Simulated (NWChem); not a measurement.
|  | SMILES | formula | geometry optimised at |
|---|---|---|---|
| A | C(/F)=C(\[SiH3])Cl | C2H4ClFSi | PBE0/def2-SVP |
| B | B(OCC)(F)F | C2H5BF2O | PBE0/def2-SVP |
| C | [F][Ge]([OH])([OH])[F] | GeH2O2F2 | B3LYP/6-31G* (spherical d) |
| D | C(=C)(B(O)N)F | C2H5BFNO | PBE0/def2-SVP |

Q: Rank by dipole moment, lowest first, as NWChem gives it at LDA (Slater exchange, VWN5)/6-31G*. Flexible species stand in one conformer each, which need not be the lowest.

A: C (0.28 D), A (1.81 D), B (2.23 D), D (3.02 D)
